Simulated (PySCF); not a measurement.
C₇H₄FN.
SMILES with atom numbers: `[N:1]#[C:2]/[CH:3]=[C:4]1/[CH:5]=[CH:6][CH:7]=[C:8]1[F:9]` (hydrogens: H10 on C3; H11 on C5; H12 on C6; H13 on C7)

Structure used (GFN2-xTB), in Å, numbered top down from 1:
```xyz
13
C7H4FN angstrom
N      3.643    0.676    0.297
C      2.682    0.050    0.315
C      1.533   -0.756    0.349
C      0.287   -0.308    0.100
C     -0.946   -1.085    0.119
C     -1.968   -0.265   -0.183
C     -1.465    1.086   -0.416
C     -0.134    1.054   -0.247
F      0.723    2.071   -0.364
H      1.704   -1.796    0.596
H     -0.986   -2.134    0.343
H     -3.007   -0.526   -0.252
H     -2.069    1.935   -0.674
```

PySCF, density fitting, gas phase, GFN2-xTB geometry. The standard run uses grid level 2 after a coarse-grid start, the def2-universal JK fitting basis (with tight functions added where the orbital basis needs them), an energy threshold of 1e-9 Eh and DIIS. The changed runs have no coarse-grid stage.

Problem. Standard PBE0/pcSseg-1: E = -423.138347 Eh, HOMO -6.923 eV, LUMO -3.304 eV, dipole 4.651 D, 14 cycles (coarse-grid cycles included). What changes at PBE0/pcSseg-1 with: start guess sap?

Solution. E = -423.138347 Eh (0.000 mEh), HOMO -6.923 eV (0.000), LUMO -3.304 eV (0.000), dipole 4.651 D (0.000), 19 SCF cycles. The result matches the standard run within 0.02 mEh and 0.003 eV; such settings steer the iterations and don't enter the energy expression.

The cycles:
```
cycle   1  E = -349.2879144110  dE =  6.704e+01  |g| = 1.256e+01  |ddm| = 1.332e+02
cycle   2  E = -289.3033947508  dE =  5.998e+01  |g| = 1.691e+01  |ddm| = 1.326e+02
cycle   3  E = -391.3921379550  dE = -1.021e+02  |g| = 8.270e+00  |ddm| = 2.298e+01
cycle   4  E = -389.6285356414  dE =  1.764e+00  |g| = 1.009e+01  |ddm| = 4.850e+01
cycle   5  E = -417.2063817071  dE = -2.758e+01  |g| = 4.309e+00  |ddm| = 4.553e+01
cycle   6  E = -422.3630461890  dE = -5.157e+00  |g| = 1.512e+00  |ddm| = 3.766e+00
cycle   7  E = -422.0510362393  dE =  3.120e-01  |g| = 1.918e+00  |ddm| = 3.181e+00
cycle   8  E = -423.1098663087  dE = -1.059e+00  |g| = 3.106e-01  |ddm| = 1.836e+00
cycle   9  E = -423.1078501735  dE =  2.016e-03  |g| = 3.405e-01  |ddm| = 5.292e-01
cycle  10  E = -423.1372268018  dE = -2.938e-02  |g| = 6.220e-02  |ddm| = 2.876e-01
cycle  11  E = -423.1380234006  dE = -7.966e-04  |g| = 3.365e-02  |ddm| = 6.592e-02
cycle  12  E = -423.1382777111  dE = -2.543e-04  |g| = 1.525e-02  |ddm| = 4.065e-02
cycle  13  E = -423.1383396685  dE = -6.196e-05  |g| = 4.619e-03  |ddm| = 1.712e-02
cycle  14  E = -423.1383460287  dE = -6.360e-06  |g| = 1.904e-03  |ddm| = 6.483e-03
cycle  15  E = -423.1383471434  dE = -1.115e-06  |g| = 7.729e-04  |ddm| = 2.970e-03
cycle  16  E = -423.1383472898  dE = -1.464e-07  |g| = 3.211e-04  |ddm| = 1.369e-03
cycle  17  E = -423.1383473116  dE = -2.178e-08  |g| = 1.528e-04  |ddm| = 3.746e-04
cycle  18  E = -423.1383473173  dE = -5.731e-09  |g| = 4.168e-05  |ddm| = 1.911e-04
cycle  19  E = -423.1383473177  dE = -3.538e-10  |g| = 2.529e-05  |ddm| = 7.860e-05
```

Timing: of two timed runs behind this (PBE0/pcSseg-1 NMR shielding; inputs of 13 atoms), the shorter took 22 s of wall time and the longer 69 s, on one thread of Arm Neoverse V2 or Intel Xeon at 2.5 GHz. The hosts were shared with other jobs.
